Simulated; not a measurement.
Input (B3LYP-D3(BJ)/def2-TZVP):

Input:
```yaml
crystal:
  periodic: [false, false, false]
  atoms:
    - {symbol: La, position_ang: [-0.00767969, 0.00032407, -0.00264569]}
    - {symbol: Br, position_ang: [-0.22542232, 2.14828610, -1.74701816]}
    - {symbol: Br, position_ang: [0.20846046, -2.13913732, 1.75247303]}
basis:
  gaussian:
    orbitals: def2-TZVP
hamiltonian:
  xc: b3lyp
  dispersion: d3bj
magnetization: {spin_polarized: true, initial_magnetization: 1}
relax: {f_tol: 0.002, max_steps: 150}
```

Output:

```
Functional definition: B3LYP
integrals: 0.09 GiB planned
1077 factors; integrals over basis functions are off by at most 2.2e-4 eV
mean field: 1.30 GiB planned
mean field evaluation 1: about -140956.1834 eV, gradient 1.4e1 eV
mean field evaluation 2: about -140955.2277 eV, gradient 2.0e1 eV
mean field evaluation 4: about -140957.5511 eV, gradient 8.9e-1 eV
mean field evaluation 8: about -140957.5789 eV, gradient 6.8e-3 eV
mean field evaluation 16: about -140957.5789 eV, gradient 4.0e-5 eV
mean field evaluation 32: about -140957.4208 eV, gradient 5.6e-7 eV
mean field evaluation 64: about -140957.5730 eV, gradient 7.6e-1 eV
mean field -140957.57893036 eV, -5180.0954812122 hartree, gradient 4.2e-6 eV, S^2 0.750519; 10 other end points of the search recorded, 0 dependent functions left out
the calculation of the forces begins
reference -140957.57916613 eV, -5180.0954898766 hartree; 41, 40 occupied and 95, 96 virtual orbitals, 1077 factors
relax step   1: F+E_penalty+E_count = -140957.79881636 eV  Δ(F+E_penalty+E_count) = +0.000e0 eV  max|allowed force component| = 2.103e-1 eV/Å  Δτ_max = 0.0000 Å  (306 SCF iters, accepted)
these checks for a lower state are left out or cut short: starts, cluster_reference, orbital_swaps, neighbouring_geometries, increment
integrals: 0.09 GiB planned
1077 factors; integrals over basis functions are off by at most 2.1e-4 eV
mean field: 1.29 GiB planned
mean field evaluation 96: about -140957.5859 eV, gradient 1.9e-5 eV
mean field -140957.58590810 eV, -5180.0957376393 hartree, gradient 3.0e-6 eV, S^2 0.750526; 0 other end points of the search recorded, 0 dependent functions left out
the calculation of the forces begins
reference -140957.58614395 eV, -5180.0957463067 hartree; 41, 40 occupied and 95, 96 virtual orbitals, 1077 factors
relax step   2: F+E_penalty+E_count = -140957.80482506 eV  Δ(F+E_penalty+E_count) = -6.009e-3 eV  max|allowed force component| = 8.457e-2 eV/Å  Δτ_max = 0.0392 Å  (52 SCF iters, accepted)
these checks for a lower state are left out or cut short: starts, cluster_reference, orbital_swaps, neighbouring_geometries, increment
integrals: 0.09 GiB planned
1077 factors; integrals over basis functions are off by at most 2.1e-4 eV
mean field: 1.29 GiB planned
mean field -140957.58692706 eV, -5180.0957750854 hartree, gradient 8.4e-6 eV, S^2 0.750524; 0 other end points of the search recorded, 0 dependent functions left out
the calculation of the forces begins
reference -140957.58716289 eV, -5180.0957837519 hartree; 41, 40 occupied and 95, 96 virtual orbitals, 1077 factors
relax step   3: F+E_penalty+E_count = -140957.80611778 eV  Δ(F+E_penalty+E_count) = -1.293e-3 eV  max|allowed force component| = 5.774e-3 eV/Å  Δτ_max = 0.0112 Å  (59 SCF iters, accepted)
these checks for a lower state are left out or cut short: starts, cluster_reference, orbital_swaps, neighbouring_geometries, increment
integrals: 0.09 GiB planned
1077 factors; integrals over basis functions are off by at most 2.2e-4 eV
mean field: 1.29 GiB planned
mean field -140957.58693674 eV, -5180.0957754412 hartree, gradient 4.5e-6 eV, S^2 0.750524; 0 other end points of the search recorded, 0 dependent functions left out
the calculation of the forces begins
reference -140957.58717257 eV, -5180.0957841078 hartree; 41, 40 occupied and 95, 96 virtual orbitals, 1077 factors
relax step   4: F+E_penalty+E_count = -140957.80614407 eV  Δ(F+E_penalty+E_count) = -2.630e-5 eV  max|allowed force component| = 5.103e-3 eV/Å  Δτ_max = 0.0027 Å  (53 SCF iters, accepted)
these checks for a lower state are left out or cut short: starts, cluster_reference, orbital_swaps, neighbouring_geometries, increment
integrals: 0.09 GiB planned
1077 factors; integrals over basis functions are off by at most 2.2e-4 eV
mean field: 1.29 GiB planned
mean field evaluation 128: about -140957.6036 eV, gradient 1.6e-2 eV
mean field -140957.60360548 eV, -5180.0963880062 hartree, gradient 7.5e-6 eV, S^2 0.750542; 0 other end points of the search recorded, 0 dependent functions left out
the calculation of the forces begins
reference -140957.60384130 eV, -5180.0963966723 hartree; 41, 40 occupied and 95, 96 virtual orbitals, 1077 factors
relax step   5: F+E_penalty+E_count = -140957.82358310 eV  Δ(F+E_penalty+E_count) = -1.744e-2 eV  max|allowed force component| = 1.771e-1 eV/Å  Δτ_max = 0.1949 Å  (59 SCF iters, accepted)
these checks for a lower state are left out or cut short: starts, cluster_reference, orbital_swaps, neighbouring_geometries, increment
integrals: 0.09 GiB planned
1077 factors; integrals over basis functions are off by at most 2.2e-4 eV
mean field: 1.29 GiB planned
mean field -140957.66035272 eV, -5180.0984734287 hartree, gradient 3.6e-6 eV, S^2 0.750619; 0 other end points of the search recorded, 0 dependent functions left out
the calculation of the forces begins
reference -140957.66058842 eV, -5180.0984820906 hartree; 41, 40 occupied and 95, 96 virtual orbitals, 1077 factors
relax step   6: F+E_penalty+E_count = -140957.88070527 eV  Δ(F+E_penalty+E_count) = -5.712e-2 eV  max|allowed force component| = 1.424e-1 eV/Å  Δτ_max = 0.2000 Å  (64 SCF iters, accepted)
these checks for a lower state are left out or cut short: starts, cluster_reference, orbital_swaps, neighbouring_geometries, increment
integrals: 0.09 GiB planned
1077 factors; integrals over basis functions are off by at most 2.2e-4 eV
mean field: 1.28 GiB planned
mean field evaluation 160: about -140957.7259 eV, gradient 1.7e-5 eV
mean field -140957.72594603 eV, -5180.1008839384 hartree, gradient 9.0e-6 eV, S^2 0.750697; 0 other end points of the search recorded, 0 dependent functions left out
the calculation of the forces begins
reference -140957.72618126 eV, -5180.1008925829 hartree; 41, 40 occupied and 95, 96 virtual orbitals, 1077 factors
relax step   7: F+E_penalty+E_count = -140957.94784880 eV  Δ(F+E_penalty+E_count) = -6.714e-2 eV  max|allowed force component| = 1.694e-1 eV/Å  Δτ_max = 0.1871 Å  (62 SCF iters, accepted)
these checks for a lower state are left out or cut short: starts, cluster_reference, orbital_swaps, neighbouring_geometries, increment
integrals: 0.09 GiB planned
1077 factors; integrals over basis functions are off by at most 2.0e-4 eV
mean field: 1.28 GiB planned
mean field -140957.77977315 eV, -5180.1028620486 hartree, gradient 1.2e-5 eV, S^2 0.750763; 0 other end points of the search recorded, 0 dependent functions left out
the calculation of the forces begins
reference -140957.78000750 eV, -5180.1028706607 hartree; 41, 40 occupied and 95, 96 virtual orbitals, 1077 factors
relax step   8: F+E_penalty+E_count = -140958.00430902 eV  Δ(F+E_penalty+E_count) = -5.646e-2 eV  max|allowed force component| = 2.660e-1 eV/Å  Δτ_max = 0.1952 Å  (47 SCF iters, accepted)
these checks for a lower state are left out or cut short: starts, cluster_reference, orbital_swaps, neighbouring_geometries, increment
integrals: 0.10 GiB planned
1077 factors; integrals over basis functions are off by at most 2.0e-4 eV
mean field: 1.28 GiB planned
mean field -140957.78551341 eV, -5180.1030729990 hartree, gradient 1.8e-5 eV, S^2 0.750812; 0 other end points of the search recorded, 0 dependent functions left out
the calculation of the forces begins
reference -140957.78574623 eV, -5180.1030815551 hartree; 41, 40 occupied and 95, 96 virtual orbitals, 1077 factors
relax step   9: F+E_penalty+E_count = -140958.01391210 eV  Δ(F+E_penalty+E_count) = -9.603e-3 eV  max|allowed force component| = 4.767e-1 eV/Å  Δτ_max = 0.1746 Å  (47 SCF iters, accepted)
these checks for a lower state are left out or cut short: starts, cluster_reference, orbital_swaps, neighbouring_geometries, increment
integrals: 0.10 GiB planned
1077 factors; integrals over basis functions are off by at most 2.0e-4 eV
mean field: 1.29 GiB planned
mean field evaluation 192: about -140957.8077 eV, gradient 1.9e-5 eV
mean field -140957.80774925 eV, -5180.1038901514 hartree, gradient 1.9e-5 eV, S^2 0.750791; 0 other end points of the search recorded, 0 dependent functions left out
the calculation of the forces begins
reference -140957.80798213 eV, -5180.1038987093 hartree; 41, 40 occupied and 95, 96 virtual orbitals, 1077 factors
relax step  10: F+E_penalty+E_count = -140958.03695902 eV  Δ(F+E_penalty+E_count) = -2.305e-2 eV  max|allowed force component| = 1.836e-1 eV/Å  Δτ_max = 0.0311 Å  (46 SCF iters, accepted)
these checks for a lower state are left out or cut short: starts, cluster_reference, orbital_swaps, neighbouring_geometries, increment
integrals: 0.10 GiB planned
1077 factors; integrals over basis functions are off by at most 2.0e-4 eV
mean field: 1.29 GiB planned
mean field -140957.81105770 eV, -5180.1040117344 hartree, gradient 2.4e-5 eV, S^2 0.750788; 0 other end points of the search recorded, 0 dependent functions left out
the calculation of the forces begins
reference -140957.81129012 eV, -5180.1040202758 hartree; 41, 40 occupied and 95, 96 virtual orbitals, 1077 factors
relax step  11: F+E_penalty+E_count = -140958.04236181 eV  Δ(F+E_penalty+E_count) = -5.403e-3 eV  max|allowed force component| = 2.246e-2 eV/Å  Δτ_max = 0.0475 Å  (45 SCF iters, accepted)
these checks for a lower state are left out or cut short: starts, cluster_reference, orbital_swaps, neighbouring_geometries, increment
integrals: 0.10 GiB planned
1077 factors; integrals over basis functions are off by at most 2.0e-4 eV
mean field: 1.29 GiB planned
mean field -140957.81082516 eV, -5180.1040031887 hartree, gradient 1.2e-5 eV, S^2 0.750791; 0 other end points of the search recorded, 0 dependent functions left out
the calculation of the forces begins
reference -140957.81105744 eV, -5180.1040117249 hartree; 41, 40 occupied and 95, 96 virtual orbitals, 1077 factors
relax step  12: F+E_penalty+E_count = -140958.04255365 eV  Δ(F+E_penalty+E_count) = -1.918e-4 eV  max|allowed force component| = 2.454e-3 eV/Å  Δτ_max = 0.0120 Å  (47 SCF iters, accepted)
these checks for a lower state are left out or cut short: starts, cluster_reference, orbital_swaps, neighbouring_geometries, increment
integrals: 0.10 GiB planned
1077 factors; integrals over basis functions are off by at most 2.0e-4 eV
mean field: 1.29 GiB planned
mean field -140957.81075919 eV, -5180.1040007645 hartree, gradient 7.2e-6 eV, S^2 0.750791; 0 other end points of the search recorded, 0 dependent functions left out
the calculation of the forces begins
reference -140957.81099145 eV, -5180.1040093000 hartree; 41, 40 occupied and 95, 96 virtual orbitals, 1077 factors
relax step  13: F+E_penalty+E_count = -140958.04255669 eV  Δ(F+E_penalty+E_count) = -3.038e-6 eV  max|allowed force component| = 3.424e-5 eV/Å  Δτ_max = 0.0018 Å  (38 SCF iters, accepted)
integrals: 0.10 GiB planned
1077 factors; integrals over basis functions are off by at most 2.0e-4 eV
mean field: 1.29 GiB planned
mean field evaluation 224: about -140957.7669 eV, gradient 1.6e0 eV
mean field evaluation 256: about -140957.8090 eV, gradient 1.4e-1 eV
mean field -140957.81075919 eV, -5180.1040007645 hartree, gradient 7.2e-6 eV, S^2 0.750791; 9 other end points of the search recorded, 0 dependent functions left out
the calculation of the forces begins
reference -140957.81099145 eV, -5180.1040093000 hartree; 41, 40 occupied and 95, 96 virtual orbitals, 1077 factors
Total energy: -140958.04278895 eV, -5180.1125277008 hartree
Atom 0 at     0.104422    -0.596440    -0.747631 Å, force    -0.000005     0.000027     0.000034 eV/Å
Atom 1 at    -0.248118     2.117066    -1.105494 Å, force     0.000001     0.000004    -0.000031 eV/Å
Atom 2 at     0.119054    -1.511154     1.855934 Å, force     0.000004    -0.000031    -0.000003 eV/Å
Dipole moment:     0.124448    -0.662477    -0.827069 e Å
```

The spin state was set by rule; other spins were not relaxed.
